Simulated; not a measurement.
Bond length: PBE against PBE0 for 12 species with O–H bonds (Å; each level at its own relaxed geometries; where no basis is named, def2-TZVP; DFT functionals carry a dispersion term only where D3 is named).

```json
[
 {"species": "C2H10OSi2 (SMILES C[SiH2]C[SiH2]O), singlet", "quantity": "mean O–H bond", "PBE": "0.970", "PBE0": "0.959", "PBE − PBE0": "+0.012"},
 {"species": "C2H5AlO (SMILES C=[CH][AlH][OH]), singlet", "quantity": "mean O–H bond", "PBE": "0.967", "PBE0": "0.955", "PBE − PBE0": "+0.012"},
 {"species": "[C3H11OSi]+ (SMILES C[Si](C)(C)[OH2+]), singlet", "quantity": "mean O–H bond", "PBE": "0.979", "PBE0": "0.968", "PBE − PBE0": "+0.011"},
 {"species": "ClH5O2Si2 (SMILES O[Si](O)([SiH3])Cl), singlet", "quantity": "mean O–H bond", "PBE": "0.971", "PBE0": "0.959", "PBE − PBE0": "+0.012"},
 {"species": "Ge2H6O2 (SMILES [OH][GeH2][O][GeH3]), singlet", "quantity": "mean O–H bond", "PBE": "0.972", "PBE0": "0.960", "PBE − PBE0": "+0.012"},
 {"species": "C2H8OSi, C[SiH](C)O (Cs), singlet", "quantity": "mean O–H bond", "PBE": "0.969", "PBE0": "0.958", "PBE − PBE0": "+0.011"},
 {"species": "H8O3Si3 (SMILES O[SiH](O)[SiH2]O[SiH3]), singlet", "quantity": "mean O–H bond", "PBE": "0.971", "PBE0": "0.959", "PBE − PBE0": "+0.012"},
 {"species": "AlF(OH)2, singlet", "quantity": "mean O–H bond", "PBE": "0.967", "PBE0": "0.956", "PBE − PBE0": "+0.012"},
 {"species": "[B3H4O3]+ (SMILES B1OB[OH+]BO1), singlet", "quantity": "mean O–H bond", "PBE": "0.983", "PBE0": "0.972", "PBE − PBE0": "+0.011"},
 {"species": "Si(CH3)(OH)3, singlet", "quantity": "mean O–H bond", "PBE": "0.969", "PBE0": "0.958", "PBE − PBE0": "+0.011"},
 {"species": "Cl2H4O2Si2 (SMILES O[SiH](O)[SiH](Cl)Cl), singlet", "quantity": "mean O–H bond", "PBE": "0.971", "PBE0": "0.960", "PBE − PBE0": "+0.012"},
 {"species": "H8O2Si3 (SMILES O[SiH2][SiH2][SiH2]O), singlet", "quantity": "mean O–H bond", "PBE": "0.975", "PBE0": "0.963", "PBE − PBE0": "+0.012"}
]
```

Over these rows PBE lies above PBE0 in 12 and below it in 0. Mean signed difference +0.012 Å (median +0.012), mean absolute 0.012 Å. Range: +0.011 ([C3H11OSi]+ (SMILES C[Si](C)(C)[OH2+]), singlet) to +0.012 (C2H10OSi2 (SMILES C[SiH2]C[SiH2]O), singlet); nearest: [C3H11OSi]+ (SMILES C[Si](C)(C)[OH2+]), singlet; C2H8OSi, C[SiH](C)O (Cs), singlet; [B3H4O3]+ (SMILES B1OB[OH+]BO1), singlet; Si(CH3)(OH)3, singlet.

PBE0 is itself an approximate functional, so these are differences between two approximations. How the rows were picked: each rests on the lowest structure that PBE0 found for a species, here main-group singlets alone whose bonds of this kind lie within 0.06 Å of each other, and only if it has the bonds drawn (isomer and cluster sets apart). 94 such values of this class stand on points that pass the checks (modes over 15 cm⁻¹, clear bonding, no singlet with degenerate open orbitals and, where defined, T1 under 0.022 for singlets or 0.03 for open shells and <S²> within 0.1 of the pure value); species with a large T1 in CCSD(T) are not taken. For 87 of them PBE reaches like points (same bonds, angles within 12°, torsions within 30°, angle sums at three-coordinate atoms within 8°) that pass too; the other 7 are left out, so the spread may be understated. These 12, one a species, are a random draw from those not tabulated elsewhere. Differences are taken before rounding.

C2H5AlO (SMILES C=[CH][AlH][OH]), singlet: The multiplicity was held at 1; other spin states were not compared, and one may lie lower.
